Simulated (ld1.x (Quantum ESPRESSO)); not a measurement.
## Transferability test, PAW potential for calcium

calcium, PAW, made with ld1.x (Quantum ESPRESSO) 7.5 (PBE, scalar-relativistic). Core [Ne], reference 3s2 3p6 3d1 4s1 4p0. Waves: 3s (bound): rcut 1.80, rcutus 2.10 bohr; 4s (bound): rcut 1.80, rcutus 2.10 bohr; 3p (bound): rcut 1.75, rcutus 1.95 bohr; 4p (bound, empty): rcut 1.75, rcutus 1.95 bohr; 3d (bound): rcut 1.45, rcutus 1.60 bohr; 3d channel at 4.4 Ry: rcut 1.45, rcutus 1.60 bohr. Local part: all-electron potential smoothed inside 1.90 bohr (lloc = -2). Core correction: Bessel-smoothed model core, default radius (core density twice the valence density). Augmentation charge: PSQ, inside the norm-conserving radii.

Energies are relative to the spin-unpolarised reference configuration 3s2 3p6 3d1 4s1 4p0; without spin polarisation the order of configurations can differ from experiment.

```csv
valence configuration,charge,ΔE all-electron (eV),error AE − PS (meV)
3s2 3p6 3d0 4s2 4p0,0,-2.282,+1.0
3s2 3p6 3d0 4s1 4p0,+1,4.027,+1.2
3s2 3p6 3d0 4s0 4p0,+2,15.848,+0.7
3s2 3p6 3d0 4s1.5 4p0,+0.5,0.221,+1.1
3s1 3p6 3d0 4s2 4p0,+1,51.947,+2.0
3s2 3p6 3d0 4s1 4p1,0,0.139,+1.3
3s2 3p6 3d1 4s0 4p0,+1,5.406,-0.7
```

Levels in the configuration 3s2 3p6 3d0 4s0 4p0:

```csv
level,all-electron (eV),pseudo (eV)
3s,-62.236,-62.234
3p,-43.060,-43.057
```

Cost: the calculation behind this took 1.9 s of wall time on one thread (processor not recorded).
